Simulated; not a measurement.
Results of a calculation; reference values are marked as such.
Species: Cm. Configuration: [Rn] 5f7 6d1 7s1 7p1 (not the ground configuration). Code: a radial shooting solver on a logarithmic mesh with Libxc functionals. Model: scalar-relativistic Kohn-Sham, r2SCAN, spin-polarised, spherical densities, finite nucleus; open shells are filled with parallel spins first (spin-orbit coupling, left out, can overturn this in heavy ions); meta-GGA in the generalised Kohn-Sham scheme; Fermi nuclear charge, rms radius 5.8153 fm.

Normalised radial functions P(r) = r R(r), r in bohr:

r           6p up    7s up
0.000621   0.0012   0.0185
0.001012   0.0027   0.0250
0.001661   0.0058   0.0329
0.002728   0.0127   0.0407
0.00448    0.0268   0.0449
0.007356   0.0543   0.0388
0.01208    0.1006   0.0134
0.01984    0.1563  -0.0323
0.03232    0.1657  -0.0663
0.05307    0.0273  -0.0225
0.08714   -0.2104   0.0830
0.1431    -0.0985   0.0232
0.235      0.3228  -0.1290
0.3859    -0.0918   0.0986
0.6337    -0.4381   0.0831
1.032      0.5309  -0.2791
1.695      0.8706   0.0720
2.784      0.3160   0.5653
4.571      0.0347   0.4503
7.507      0.0007   0.1141
12.33      0.0000   0.0057

6p up: eigenvalue -29.274 eV, 4 radial nodes at r = 0.0562, 0.159, 0.364, 0.818 bohr, <r> = 1.67 bohr, 90 % of the charge inside 2.41 bohr. 7s up: eigenvalue -6.162 eV, 6 radial nodes at r = 0.0142, 0.0590, 0.152, 0.331, 0.699, 1.60 bohr, <r> = 3.74 bohr, 90 % of the charge inside 5.47 bohr.

Cost: the run behind this needed 0.35 s of wall time on one thread (processor not recorded).
